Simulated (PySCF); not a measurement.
# Substituent chemical shifts

Parent skeleton `[CH3:1][O:2][CH:3]1[CH2:4][CH:5]1[SiH3:6]`; one hydrogen on atom 4 is replaced by X. Hydrogens on one atom are averaged.

Calculated, not measured (PySCF 2.14): shieldings: GIAO PBE0/pcSseg-1, geometry: GFN2-xTB. One conformer, averaged over atoms made equivalent by symmetry, fast rotation or ring inversion, non-relativistic Hamiltonian, in vacuum.

δ = σ(ref) − σ, references computed at the same level: 13C and 29Si and 1H against TMS; 17O against H2O.

Parent (X = H): C1 59.6, O2 37.3, C3 58.9, C4 12.7, C5 1.1, Si6 -65.0, H(C1) 3.48, H(C3) 3.32, H(C4) 0.48 ppm. Effects are Δδ = δ(X) − δ(H), positive for deshielding.

Known members:
```csv
X,C1,O2,C3,C4,C5,Si6,H(C1),H(C3),H(C4)
CH2Cl,+1.0,-3.0,+9.8,+16.5,+6.9,-0.7,+0.00,-0.20,+0.63
```

Four more derivatives gave (Δδ, ppm):
| compound | C1 | O2 | C3 | C4 | C5 | Si6 | H(C1) | H(C3) | H(C4) |
| --- | --- | --- | --- | --- | --- | --- | --- | --- | --- |
| 1 | +1.3 | -1.6 | +4.0 | +13.6 | +3.1 | -12.2 | -0.03 | +0.02 | +0.24 |
| 2 | +0.5 | -7.8 | +4.1 | +50.3 | +8.8 | -23.7 | +0.09 | -0.20 | +2.64 |
| 3 | +0.6 | -3.1 | +6.2 | +65.9 | +10.3 | -15.6 | -0.08 | +0.23 | +3.92 |
| 4 | +1.6 | +0.6 | +9.8 | +45.7 | +8.8 | -4.8 | +0.26 | -0.50 | +3.60 |

**Question.** Their substituents are CH2F, F, OCH3, OCHO. Which is which?

**Answer.** 1: X = CH2F (CO[C@@H]1[C@H]([SiH3])[C@H]1CF); 2: X = OCH3 (CO[C@@H]1[C@H]([SiH3])[C@@H]1OC); 3: X = F (CO[C@@H]1[C@@H](F)[C@@H]1[SiH3]); 4: X = OCHO (CO[C@@H]1[C@@H]([SiH3])[C@H]1OC=O).

Experimental scales use liquid or dissolved standards, which lie at an offset from isolated H2O (liquid H2O: subtract about 36 ppm).

Timing: 6 timed runs behind this (PBE0/pcSseg-1 NMR shielding; inputs of 16 to 20 atoms) needed 31 to 78 s of wall time each (median 42 s), on one thread of Arm Neoverse N1 or Arm Neoverse V2. The hosts were shared, so the times are rough.
